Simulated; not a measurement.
One change: `C[S][In]([Cl])[Cl]` becomes `[SH][In]([Cl])[Cl]`.

PBE0-D4/def2-TZVP geometries, multiplicity 1. Each molecule was computed in one conformer, which needn't be the lowest.

Elements past krypton have def2 core potentials.

```tsv
property	`C[S][In]([Cl])[Cl]`
HOMO energy (ωB97M-V/def2-TZVPP) / eV	-9.81
LUMO energy (B3LYP/def2-TZVPP) / eV	-2.57
HOMO–LUMO gap (ωB97M-V/def2-TZVPP) / eV	9.44
HOMO–LUMO gap (PBE/def2-TZVPP) / eV	3.32
HOMO–LUMO gap (B3LYP/def2-TZVPP) / eV	4.84
HOMO energy (PBE/def2-TZVPP) / eV	-6.44
```

(1) Give the same properties after the change, and the shifts. (An estimate is asked.)

Results:

(1) Computed: 
```
                               property  `[SH][In]([Cl])[Cl]`  shift
  HOMO energy (ωB97M-V/def2-TZVPP) / eV                -10.48  -0.67
    LUMO energy (B3LYP/def2-TZVPP) / eV                 -2.76  -0.19
HOMO–LUMO gap (ωB97M-V/def2-TZVPP) / eV                  9.95   0.51
    HOMO–LUMO gap (PBE/def2-TZVPP) / eV                  3.73   0.41
  HOMO–LUMO gap (B3LYP/def2-TZVPP) / eV                  5.28   0.44
      HOMO energy (PBE/def2-TZVPP) / eV                 -7.06  -0.62
```

With PBE0 the HOMO falls by 0.66 eV and the LUMO falls by 0.19 eV, so the gap widens by about 0.47 eV. PBE moves the HOMO by -0.62 eV and ωB97M-V by -0.67 eV. The zero-point energy changes by -77.9 kJ/mol with -9 modes.

B3LYP here is the variant with VWN-RPA as its local correlation; programs differ in this.

Wall times of runs on species here (5 to 8 atoms): PBE0-D4/def2-TZVPP single point (2 runs), 4.3 to 4.4 s each; B97M-V/def2-TZVPP single point (2 runs), 12 s each; PBE0-D4/def2-TZVP relaxation (2 runs), 34 to 99 s each; PBE0-D4/def2-TZVP vibrational analysis (2 runs), 1.9 to 2.8 min each. They ran on 2 to 4 threads of Arm Neoverse V2 (where recorded). Some hosts were shared, so the times are rough. The program was a development build.
